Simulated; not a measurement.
Charge is removed step by step from the 4p (averaged over the sub-levels emptied) level of the europium ion Eu+, starting from [Xe] 4f7 6s1. Level of theory: Dirac Kohn-Sham, BLYP, spin-unpolarised, spherical densities, finite nucleus; open shells are shared between the two j in proportion to 2j + 1; Fermi nuclear charge, rms radius 5.1115 fm (a radial shooting solver on a logarithmic mesh with Libxc functionals). At the starting occupation the eigenvalue is -265.00 eV. Estimate the energy to remove one whole electron from this level, the eigenvalue at the end, and how far E(n) bends from a straight line.

Answer. Delta-SCF 274.42 eV; final eigenvalue -284.52 eV; the deviation from the straight line is -2.447 eV at 0.5 electron removed, the largest on the grid computed. Slater's transition state (half an electron removed) gives 274.26 eV. Integrating minus the eigenvalue over the occupation (Janak's theorem) gives 274.42 eV. The mean slope of the eigenvalue, de/dn, is 19.5 eV per electron.

Run times: 5 timed runs behind this needed 0.2 to 0.22 s of wall time each (median 0.21 s), on one thread (processor not recorded).
